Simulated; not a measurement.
Reactions of `[CH3][GaH][NH]CF`.

Computed with an electronic-structure code on PBE0-D4/def2-TZVP structures; ΔE is electronic, products minus reactants. CBS: MP2 limit from def2 TZ/QZ plus the TZ coupled-cluster correction, frozen cores. This one scheme is used for every species. Functionals use def2-TZVPP. For Ga outer-core shells are correlated without core-valence functions, which leaves a few kJ/mol of doubt a bond. Scalar relativity is left out up to krypton. Each species was taken in one conformer, which may not be the lowest.

```json
{"reaction": "`[CH3][GaH][NH]CF` + `OCF` → `[CH3][GaH][O]CF` + `NCF`", "CCSD(T)/CBS(def2) (kcal/mol)": "-5.1"}
{"reaction": "`[CH3][GaH][NH]CF` + ethanol → `CCOCF` + `[CH3][GaH][NH2]`", "CCSD(T)/CBS(def2) (kcal/mol)": "?"}
{"reaction": "`[CH3][GaH][NH]CF` + `N#CO` → `N#COCF` + `[CH3][GaH][NH2]`", "CCSD(T)/CBS(def2) (kcal/mol)": "5.7"}
{"reaction": "`[CH3][GaH][NH]CF` + CH₃OH → `C[O][GaH][CH3]` + `NCF`", "CCSD(T)/CBS(def2) (kcal/mol)": "-3.2"}
{"reaction": "`[CH3][GaH][NH]CF` + acetylene → `C#[C][GaH][CH3]` + `NCF`", "CCSD(T)/CBS(def2) (kcal/mol)": "2.5"}
```

**Question.** Fill in the missing values. (Best estimate.)

**Answer.** The calculation gave: `[CH3][GaH][NH]CF` + ethanol → `CCOCF` + `[CH3][GaH][NH2]`: -0.2 kcal/mol.

Largest T1 diagnostic: 0.014, for `N#CO`.

Wall times of runs on species here (4 to 12 atoms): PBE0-D4/def2-TZVPP single point (13 runs), 0.4 to 3.9 s each; PBE0-D4/def2-TZVP vibrational analysis (10 runs), 6 s to 2.4 min each. They ran on 2 to 4 threads of various AMD EPYC and Arm Neoverse processors (where recorded). Some hosts were shared, and the program was a development build.
